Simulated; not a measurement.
Z-matrix (Å, degrees):
```
C
N 1 1.460
H 1 1.091 2 109.5
H 1 1.091 2 109.5 3 119.0
H 1 1.099 2 111.1 3 -120.5
C 2 1.460 1 110.5 3 -178.2
C 2 1.460 1 110.5 3 59.2
In 2 2.386 1 108.5 3 -59.5
H 6 1.091 2 109.5 1 59.2
H 6 1.091 2 109.5 1 178.2
H 6 1.099 2 111.1 1 -61.3
H 7 1.091 2 109.5 1 -178.2
H 7 1.099 2 111.1 1 61.3
H 7 1.091 2 109.5 1 -59.2
H 8 1.739 2 96.3 1 -59.9
H 8 1.739 2 96.3 1 60.1
H 8 1.739 2 96.3 1 -179.9
```

The species carries charge 0 and has multiplicity 1. In takes the def2 core potential.

Problem. List the PBE/def2-TZVPP orbital energies in eV. (Best estimate.)

Solution. Computed: Occupied: -382.17, -270.05, -270.05, -270.05, -120.69, -78.38, -78.18, -78.18, -24.28, -18.32, -18.32, -17.66, -17.50, -17.50, -17.42, -17.42, -15.35, -12.73, -12.35, -12.35, -10.38, -10.38, -9.57, -9.56, -9.56, -9.54, -6.66, -6.12, -6.12. Lowest empty: -0.76, 0.24, 0.77, 0.81, 0.81, 1.30, 1.48, 1.49.
